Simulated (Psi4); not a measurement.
H$_{2}$B$_{3}$O$_{3}$, charge +1, singlet, geometry from GFN2-xTB (a state made from the parent by changing its charge); CCSD/STO-3G in Psi4 1.11.

Starting point, a job that works:

The Psi4 input:
```
memory 2 GB

molecule mol {
1 1
  B     0.723876    0.903928   -0.383448
  O     1.414317   -0.118652   -0.124398
  B     0.569999   -1.200438    0.331952
  O    -0.728071   -0.909167    0.385670
  B    -1.348093    0.228806    0.080216
  O    -0.476233    1.290069   -0.372519
  H     1.079105   -2.208776    0.607274
  H    -2.488117    0.449296    0.139100
}

set basis sto-3g
set reference rhf

energy('ccsd')
print_variables()
```

It converges to -296.17870 Eh.

Edit:
```diff
+units bohr
 }
```

### Question
Predict the outcome of the edited job.

### Answer
Units bohr was typed over coordinates in ångström. The run ends without an error, but with the wrong result: -281.88436 Eh against -296.17870 Eh for the correct input (14.29 Eh). Signs: nuclear repulsion 371.49 Eh in place of 196.58 Eh.

Edit:
```diff
+symmetry d2h
 }
```

### Question
What happens when this is run?

### Answer
A point group was forced that the molecule lacks. The program stops before any SCF cycle: `Fatal Error: User specified point group (D2h) is not a subgroup of the highest`.

Edit:
```diff
 molecule mol {
-1 1
+1 3
 set basis sto-3g
-set reference rhf
+set reference uhf
```

### Question
What happens when this is run?

### Answer
The multiplicity was typed as 3. The run ends without an error, but with the wrong result: -295.95383 Eh against -296.17870 Eh for the correct input (141.1 kcal/mol).

Edit:
```diff
 set reference rhf
+set maxiter 2
```

### Question
Predict the outcome of the edited job.

### Answer
maxiter is too small. The run doesn't converge: `Could not converge SCF iterations in 2 iterations.`.
